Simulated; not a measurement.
Reactions of GeH₆OSSi (`O[SiH2][S][GeH3]`).

Computed with an electronic-structure code on PBE0-D4/def2-TZVP structures; ΔE is electronic, products minus reactants. CCSD(T)/CBS is the MP2 limit (def2-TZVPP, def2-QZVPP) plus CCSD(T) − MP2 in def2-TZVPP, frozen cores. This one scheme is used for every species. No spin–orbit coupling; open shells (•) take unrestricted orbitals. def2 core potentials past Kr. For Ge, Te outer-core shells are correlated without core-valence functions, which leaves a few kJ/mol of doubt a bond. Scalar relativity is left out up to krypton. One conformer a species, not always the lowest.

Order these by ΔE at CCSD(T)/CBS, lowest first. (Estimate.)
A. `O[SiH2][S][GeH3]` → `[GeH3]`• + `O[SiH2][S]`•
B. `O[SiH2][S][GeH3]` + H₂ → `[SiH3][S][GeH3]` + H₂O
C. `O[SiH2][S][GeH3]` + `[SiH3]CS` → `O[SiH2]SC[SiH3]` + `[SH][GeH3]`
D. `O[SiH2][S][GeH3]` + `[GeH3][TeH]` → `[GeH3][Te][GeH3]` + `O[SiH2]S`
E. `O[SiH2][S][GeH3]` → `O[SiH]` + `[SH][GeH3]`
F. `O[SiH2][S][GeH3]` + `C=C` → `C=C[SiH2][S][GeH3]` + H₂O
G. `O[SiH2][S][GeH3]` + CH₃OH → `CO[SiH2][S][GeH3]` + H₂O
H. `O[SiH2][S][GeH3]` + NH₃ → `N[SiH2][S][GeH3]` + H₂O

D (-24.0 kJ/mol), G (-4.3 kJ/mol), C (+11.4 kJ/mol), H (+40.2 kJ/mol), B (+75.7 kJ/mol), F (+86.3 kJ/mol), E (+259.3 kJ/mol), A (+348.6 kJ/mol).

Largest T1 diagnostic: 0.016, for `O[SiH]`.

Wall times of runs on species here: PBE0-D4/def2-TZVP vibrational analysis (16 runs), 0.15 s to 6.4 min each. They ran on 2 to 4 threads of various AMD EPYC and Arm Neoverse processors (where recorded), plus one NVIDIA H100 GPU for one of the runs. Some shared hosts and GPUs; development build.
